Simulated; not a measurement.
Reactions of C2H4F2Si2 (`F[SiH](F)C#C[SiH3]`).

Isolated molecules relaxed with PBE0-D4/def2-TZVP; ΔE leaves out vibrations. CCSD(T)/CBS is the MP2 limit (def2-TZVPP, def2-QZVPP) plus CCSD(T) − MP2 in def2-TZVPP, frozen cores. This one scheme is used for every species, atoms too. Functionals use def2-TZVPP. Open shells (•) are unrestricted, without spin–orbit coupling. Spin–orbit coupling would lower the free atoms: a little for C, F, Si. Bonds to Ge are less sure, by a few kJ/mol each and by 10 to 20 or more in all where they break to atoms, as the def2 sets lack core-valence functions. Scalar relativity is left out up to krypton. One conformer a species, not always the lowest.

```tsv
reaction	CCSD(T)/CBS(def2) (kJ/mol)
`F[SiH](F)C#C[SiH3]` + H₂ → `C#C[SiH3]` + `F[SiH2]F`	22
`F[SiH](F)C#C[SiH3]` + H–F → `F[SiH](F)F` + `C#C[SiH3]`	-117
`F[SiH](F)C#C[SiH3]` + `[GeH3][NH][GeH3]` → `F[SiH](F)[NH][GeH3]` + `[SiH3]C#[C][GeH3]`	-62
`F[SiH](F)C#C[SiH3]` + H₂ → `C#C[SiH](F)F` + SiH₄	15
`F[SiH](F)C#C[SiH3]` + `O[Si](O)(F)O[SiH3]` → `O[Si](F)(O[SiH3])O[SiH3]` + `C#C[SiH](F)F`	-69
`F[SiH](F)C#C[SiH3]` → 2 C• + 2 F• + 4 H• + 2 Si•	?
`F[SiH](F)C#C[SiH3]` + `[OH][Ge][Cl]` → `[SiH3][O][Ge][Cl]` + `C#C[SiH](F)F`	?
`F[SiH](F)C#C[SiH3]` + `[SH][GeH3]` → `[SiH3][S][GeH3]` + `C#C[SiH](F)F`	-29
`F[SiH](F)C#C[SiH3]` + `F[CH2][AlH][SiH3]` → `F[CH]([SiH3])[AlH][SiH3]` + `C#C[SiH](F)F`	?
`F[SiH](F)C#C[SiH3]` + NH₃ → `N[SiH](F)F` + `C#C[SiH3]`	-35
```

Question: Fill in the missing values. (An estimate is asked.)

Answer: the program gave: `F[SiH](F)C#C[SiH3]` → 2 C• + 2 F• + 4 H• + 2 Si•: +4039.2 kJ/mol; `F[SiH](F)C#C[SiH3]` + `[OH][Ge][Cl]` → `[SiH3][O][Ge][Cl]` + `C#C[SiH](F)F`: -61.4 kJ/mol; `F[SiH](F)C#C[SiH3]` + `F[CH2][AlH][SiH3]` → `F[CH]([SiH3])[AlH][SiH3]` + `C#C[SiH](F)F`: +42.1 kJ/mol.

Largest T1 diagnostic: 0.014, for `[OH][Ge][Cl]`.

Wall-clock times of runs on species here (2 to 14 atoms): PBE0-D4/def2-TZVPP single point (21 runs), 0.05 to 4.8 s each on 2 to 4 threads, plus one NVIDIA H100 GPU for one of the runs; PBE0-D4/def2-TZVP vibrational analysis (18 runs), 0.15 s to 3.5 min each on 2 to 4 threads. They ran on various AMD EPYC, Arm Neoverse and Intel Xeon processors (where recorded). Some hosts and some GPUs were shared, and the program was a development build.
